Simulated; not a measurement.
Reactions of `BCC(C)=CF`.

Program: an electronic-structure code. Geometries: PBE0-D4/def2-TZVP. ΔE: electronic, gas phase. CCSD(T)/CBS adds triple-zeta CCSD(T) − MP2 to the extrapolated MP2 energy (def2 sets, frozen cores). This one scheme is used for every species. Double bonds are as drawn, so ΔE can hold a change between cis and trans. DFT in def2-TZVPP. Elements past krypton have def2 core potentials. For As, Br, I outer-core shells are correlated without core-valence functions, which leaves a few kJ/mol of doubt a bond. Scalar relativity is left out up to krypton. One conformer a species, not always the lowest. Close contacts that the SMILES don't draw, and that count in the energies: I···B 2.50 Å in `BCI`.

```csv
reaction,PBE-D4 (eV)
`BC/C(C)=C\F` + `B[NH][AlH2]` → `BC[N](B)[AlH2]` + `C/C=C\F`,0.58
`BC/C(C)=C\F` + HI → `BCI` + `C/C=C\F`,-0.11
`BC/C(C)=C\F` + `[OH][AlH][OH]` → `B[O][AlH][OH]` + `CC(C)=CF`,-1.32
`BC/C(C)=C\F` + arsine → `B[AsH2]` + `CC(C)=CF`,-0.13
`BC/C(C)=C\F` + HCl → `C/C(Cl)=C/F` + `BC`,0.32
`BC/C(C)=C\F` + `CCN[SiH2]Cl` → `BN(CC)[SiH2]Cl` + `CC(C)=CF`,-1.28
`BC/C(C)=C\F` + `BN` → `BN/C(C)=C\F` + `BC`,0.13
`BC/C(C)=C\F` + H₂S → `BS` + `CC(C)=CF`,-0.97
`BC/C(C)=C\F` + `BS` → `BSB` + `CC(C)=CF`,-0.56
`BC/C(C)=C\F` + HBr → `BBr` + `CC(C)=CF`,-0.78
```

Question: Give the CCSD(T)/CBS values in the same order. (An estimate is asked.)

Answer: Computed: 0.56, -0.18, -1.44, -0.23, 0.32, -1.40, 0.11, -1.00, -0.68, -0.90 eV.

Largest T1 diagnostic: 0.015, for `BS`.

Wall-clock times of runs on species here (2 to 15 atoms): PBE0-D4/def2-TZVPP single point (23 runs), 0.2 to 3.5 s each on 2 to 4 threads, plus one NVIDIA H100 GPU for one of the runs; PBE0-D4/def2-TZVP vibrational analysis (17 runs), 1.5 s to 3 min each on 2 to 4 threads. They ran on various AMD EPYC, Arm Neoverse and Intel Xeon processors (where recorded). Some hosts and some GPUs were shared, so the times are rough. The program was a development build.
